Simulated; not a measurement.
The seaborgium ion Sg4+, 102 electrons, occupied as [Rn] 5f14 6d2.

All-electron calculation, Dirac Kohn-Sham, BP86, spin-unpolarised, spherical densities, point nucleus; open shells fill j = l - 1/2 first. Program: a radial shooting solver on a logarithmic mesh with Libxc functionals.

Energy parts (eV):
part                       energy
total                 -1111008.19
kinetic                1519913.02
electron-nucleus      -3012670.10
Hartree                 398968.95
exchange-correlation    -17220.07

Orbitals (lengths in bohr, moments of r in powers of bohr):
orbital,occ.,eigenvalue (eV),<1/r>
1s1/2,2,-165996.4,165.8
2s1/2,2,-32878.99,43.45
2p1/2,2,-31806.33,43.15
2p3/2,4,-23807.46,26.91
3s1/2,2,-8689.361,15.37
3p1/2,2,-8209.977,15.21
3p3/2,4,-6299.595,10.88
3d3/2,4,-5601.202,10.78
3d5/2,6,-5254.439,10.07
4s1/2,2,-2425.631,6.554
4p1/2,2,-2202.728,6.417
4p3/2,4,-1670.784,4.943
4d3/2,4,-1337.016,4.773
4d5/2,6,-1246.749,4.521
4f5/2,6,-807.4207,4.297
4f7/2,8,-781.5211,4.203
5s1/2,2,-618.5503,2.998
5p1/2,2,-523.8935,2.876
5p3/2,4,-378.8665,2.304
5d3/2,4,-244.8626,2.091
5d5/2,6,-223.8845,1.987
6s1/2,2,-130.7281,1.277
6p1/2,2,-100.1973,1.155
6p3/2,4,-74.4048,0.9181
5f5/2,6,-71.4739,1.545
5f7/2,8,-67.7567,1.502
6d3/2,2,-41.1652,0.6895
6d5/2,0,-39.0473,0.6546

The highest occupied level is 6d3/2 at -41.165 eV. Summed over all electrons, <r^2> = 45.51 bohr^2, which gives a Langevin (diamagnetic) susceptibility term of -36 x 10^-6 cm^3/mol. For comparison, the ionisation energy in NIST's Atomic Spectra Database is 47.2 eV (semi-empirical). In exact Kohn-Sham theory the highest level is minus the ionisation energy, but local and semilocal functionals leave it too shallow, through self-interaction and a potential that decays too fast; potentials with the right tail come closer.

Beside tabulated values, note that spin-unpolarised runs miss the spin-polarisation part of the exchange energy of open shells.

Run time: the run behind this took 0.31 s of wall time on one thread (processor not recorded).
